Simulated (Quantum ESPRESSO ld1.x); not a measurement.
The run below uses ld1.x (Quantum ESPRESSO 7.5).

```
 &input
    atom='Pa',
    iswitch=1,
    rel=1,
    lsd=1,
    dft='SLA-VWN',
    config='[Ar] 3d6',
    verbosity='high',
    prefix='ld1',
    max_out_wfc=37,
    file_charge='ld1.rho',
 /
```

Output (excerpt):

```
     Program LD1 v.7.5 starts

     --------------------------- All-electron run ----------------------------

     scalar relativistic calculation

     atomic number is 91.00
     dft =SLA-VWN   lsd =1 sic =0 latt =0  beta=0.20 tr2=1.0E-14
     Exchange-correlation= SLA-VWN
                           (   1   2   0   0   0   0   0)
     mesh =2141 r(mesh) = 100.39782 a.u. xmin = -8.00 dx = 0.00800
     1 Ry =  13.60569312 eV, c = 137.03599908

     n l     nl                  e(Ry)          e(Ha)          e(eV)
     1 0     1S 1( 1.00)   -8662.032018127   -4331.016009064-117852.9494602
     2 0     2S 1( 1.00)   -1897.244435568    -948.622217784 -25813.3255696
     2 1     2P 1( 3.00)   -1640.868655798    -820.434327899 -22325.1553859
     3 0     3S 1( 1.00)    -709.330980107    -354.665490054  -9650.9396380
     3 1     3P 1( 3.00)    -636.484331883    -318.242165941  -8659.8104972
     3 2     3D 1( 5.00)    -579.416782613    -289.708391306  -7883.3669345
     1 0     1S 2( 1.00)   -8661.972782856   -4330.986391428-117852.1435233
     2 0     2S 2( 1.00)   -1895.519642853    -947.759821426 -25789.8585693
     2 1     2P 2( 3.00)   -1639.371179739    -819.685589870 -22304.7811862
     3 0     3S 2( 1.00)    -707.263936294    -353.631968147  -9622.8160742
     3 1     3P 2( 3.00)    -634.476303980    -317.238151990  -8632.4898858
     3 2     3D 2( 1.00)    -576.952091666    -288.476045833  -7849.8331059

     final scf error:  6.5E-15 reached in  21 iterations

     Etot =  -45192.650933 Ry,  -22596.325467 Ha, -614877.340013 eV
     Total magnetization:    4.00 Bohr mag.

     Ekin =   54314.648835 Ry,   27157.324418 Ha,  738988.444134 eV
     Encl = -104683.125513 Ry,  -52341.562756 Ha,-1424286.480885 eV
     Eh   =    5706.965366 Ry,    2853.482683 Ha,   77647.219432 eV
     Exc  =    -531.139621 Ry,    -265.569811 Ha,   -7226.522694 eV
```

Run on one thread of a shared host, so times are rough (Intel(R) Xeon(R) Processor @ 2.60GHz): 0.64 s of CPU time, 0.68 s wall, 21 iterations on 2141 mesh points.
